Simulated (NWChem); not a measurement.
```csv
,SMILES,formula,geometry optimised at
A,[Cl][Ge]([Cl])([Cl])[Cl],GeCl4,PBE0/def2-SVP
B,Cl[Se](Cl)(Cl)Cl,SeCl4,PBE0/def2-SVP
C,[Cl][InH][Cl],InHCl2,PBE0/def2-SVP
D,[SeH]S,H2SeS,PBE0/def2-SVP
```

### Question
Rank by vertical ionisation energy (ΔSCF), lowest first, as NWChem gives it at PBE0/def2-SVP; def2 core potentials past Kr.

### Answer
D (9.56 eV), B (10.26 eV), C (11.00 eV), A (11.57 eV)
